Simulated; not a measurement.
Ideal-gas functions of AlBCl$_{2}$H$_{3}$N (`N[BH][Al]([Cl])[Cl]`) at 500 K and 1 bar, from a frequency run at PBE0-D4/def2-TZVP.

Molar mass 125.73 g/mol, point group Cs (symmetry number 1), electronic degeneracy 1, moments of inertia 189.826, 326.599, 516.425 u Å². Harmonic wavenumbers (cm⁻¹, unscaled): 62, 68, 144, 179, 264, 412, 517, 576, 605, 694, 881, 926, 1142, 1349, 1648, 2605, 3580, 3671.

Use S(trans) = R[1.5 ln M + 2.5 ln T − 1.1517]; rotational temperatures θ = 24.2544 K / I; S(rot) = R[ln(√π/σ · √(T³/θAθBθC)) + 1.5]; for each mode x = 1.438777 ν̃/T, S = R[x/(eˣ − 1) − ln(1 − e⁻ˣ)] and H = RT x/(eˣ − 1); 1 cm⁻¹ = 0.0119627 kJ/mol; R = 8.31446 J/(mol·K).

Question: By hand: the entropy, in J/(mol·K).

Answer: Translation 179.9. Rotation: θ = 0.1278, 0.0743, 0.047 K, giving 126.8. Vibration, mode by mode: 22.66, 21.89, 15.70, 13.92, 10.80, 7.37, 5.74, 5.00, 4.68, 3.82, 2.50, 2.26, 1.38, 0.85, 0.42, 0.04, 0.00, 0.00, in all 119.0. Electronic 0.0. Sum 425.7 J/(mol·K).

Question: By hand: H − E and G − E in kJ/mol, counted from the electronic energy.

Answer: Zero-point energy ½ × 19323 × 0.0119627 = 115.6; thermal vibration 28.1; translation, rotation and pV give 4 RT = 16.6. H − E = 160.3 kJ/mol, and G − E = 160.3 − 500 × 425.7/1000 = -52.5 kJ/mol.

Vibration gives 28 % of the entropy, 60.2 J/(mol·K) of it from the modes under 150 cm⁻¹: soft modes count most, and the harmonic formula is weakest for them. The sum counts one conformer and one mirror image; others add a mixing term.

Wall times of runs on this molecule (8 atoms): PBE0-D4/def2-TZVP relaxation, 55 s; PBE0-D4/def2-TZVP vibrational analysis, 2.8 min. They ran on 2 threads of Arm Neoverse V2. The hosts were shared, so the times are rough. The program was a development build.
